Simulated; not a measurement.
Two isomers of CH4BClSe: A = `C[Se]BCl`, B = `CB(Cl)[SeH]`.

Gas-phase electronic energies from the program, PBE0-D4/def2-TZVP geometries. CBS: MP2 limit from def2 TZ/QZ plus the TZ coupled-cluster correction, frozen cores. DFT in def2-TZVPP. B3LYP here is the variant with VWN-RPA as its local correlation; programs differ in this. For Se outer-core shells are correlated without core-valence functions, which leaves a few kJ/mol of doubt a bond. Scalar relativity is left out up to krypton. Each species was taken in one conformer, which may not be the lowest.

A:

```xyz
8

C     0.8452    0.9036    0.5960
Se    0.8897   -0.7986   -0.3568
B    -0.9694   -1.0395   -0.6854
Cl   -1.5190   -2.4590   -1.5408
H     1.4323    1.6302    0.0386
H    -0.1867    1.2370    0.6774
H     1.2728    0.7600    1.5859
H    -1.7649   -0.2337   -0.3148
```

B:

Z-matrix (Å, degrees):
```
C
B 1 1.556
H 1 1.095 2 109.5
H 1 1.095 2 109.6 3 115.8
H 1 1.090 2 114.3 3 -122.0
Cl 2 1.762 1 119.5 3 -58.9
Se 2 1.930 1 125.5 3 121.0
H 7 1.469 2 95.5 1 0.1
```

**Question.** Which isomer does CCSD(T)/CBS put lower? Give the gap. (An estimate is asked.)

**Answer.** The calculation gave: B, by 12.2 kcal/mol.

**Question.** Give E(B) − E(A) in kcal/mol with LDA (SPW92), ωB97M-V, BLYP-D4, B3LYP-D4, r2SCAN-D4, B3LYP, B2PLYP. (Estimate.)

**Answer.** Computed: LDA (SPW92) -14.0, ωB97M-V -12.9, BLYP-D4 -11.4, B3LYP-D4 -12.1, r2SCAN-D4 -12.9, B3LYP -11.7, B2PLYP -11.7. None reverses the order clearly.

**Question.** Does the order hold for the free energy at 298.15 K (harmonic terms from PBE0-D4)? (Estimate.)

**Answer.** Computed: Yes: G(B) − G(A) = -12.9 kcal/mol, for one conformer each.

Largest T1 diagnostic: 0.012.

From BLYP to BHLYP (50 % exact exchange), in def2-TZVPP and without D4, E(B) − E(A) moves by −1.6 kcal/mol. Leaving LDA and LC-ωPBE aside and taking each functional with its dispersion term where it has one, the values, not all of them listed here, spread over 2.7 kcal/mol, from B97M-V to BLYP-D4. LDA lies −2.2 kcal/mol from PBE without D4.

Wall times of runs on species here (8 atoms): BLYP-D4/def2-TZVPP single point (2 runs), 1.6 s each; PBE0-D4/def2-TZVPP single point (2 runs), 2.4 to 2.5 s each; r2SCAN-D4/def2-TZVPP single point (2 runs), 3.8 to 4.4 s each; B97M-V/def2-TZVPP single point (2 runs), 7 to 7.5 s each; PBE0-D4/def2-TZVP relaxation (2 runs), 18 to 76 s each; PBE0-D4/def2-TZVP vibrational analysis (2 runs), 91 to 99 s each. They ran on 4 threads of Arm Neoverse V1. The hosts were shared, so the times are rough. The program was a development build.
